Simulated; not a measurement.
Pb4+, 78 electrons, occupied as [Xe] 4f14 5d10 (the NIST ground configuration). Calculated with a radial shooting solver on a logarithmic mesh with Libxc functionals: Dirac Kohn-Sham, revPBE, spin-unpolarised, spherical densities, finite nucleus; Fermi nuclear charge, rms radius 5.5012 fm.

Normalised radial functions P(r) = r R(r) (large component), r in bohr:

| r | 4f5/2 | 6p1/2 |
|---|---|---|
| 0.001502 | 0.0000 | 0.0069 |
| 0.00202 | 0.0000 | 0.0094 |
| 0.002716 | 0.0000 | 0.0131 |
| 0.003651 | 0.0000 | 0.0183 |
| 0.004949 | 0.0000 | 0.0261 |
| 0.006653 | 0.0000 | 0.0369 |
| 0.008945 | 0.0001 | 0.0517 |
| 0.01203 | 0.0004 | 0.0708 |
| 0.0163 | 0.0011 | 0.0939 |
| 0.02191 | 0.0032 | 0.1152 |
| 0.02946 | 0.0086 | 0.1258 |
| 0.03961 | 0.0226 | 0.1101 |
| 0.05368 | 0.0575 | 0.0505 |
| 0.07218 | 0.1335 | -0.0492 |
| 0.09704 | 0.2838 | -0.1495 |
| 0.1305 | 0.5414 | -0.1677 |
| 0.1768 | 0.9142 | -0.0343 |
| 0.2377 | 1.2945 | 0.1746 |
| 0.3196 | 1.5230 | 0.2460 |
| 0.4297 | 1.4530 | 0.0352 |
| 0.5777 | 1.1029 | -0.2934 |
| 0.783 | 0.6388 | -0.3784 |
| 1.053 | 0.2789 | -0.0527 |
| 1.415 | 0.0856 | 0.4507 |
| 1.903 | 0.0169 | 0.7576 |
| 2.579 | 0.0018 | 0.6845 |
| 3.467 | 0.0001 | 0.3755 |
| 4.662 | 0.0000 | 0.1133 |
| 6.267 | 0.0000 | 0.0165 |

4f5/2: eigenvalue -176.60 eV, 0 radial nodes, <r> = 0.451 bohr, 90 % of the charge inside 0.716 bohr. 6p1/2 (empty): eigenvalue -37.766 eV, 4 radial nodes at r = 0.0630, 0.186, 0.443, 1.09 bohr, <r> = 2.31 bohr, 90 % of the charge inside 3.30 bohr.

Timing: the calculation behind this took 0.16 s on one thread (processor not recorded).
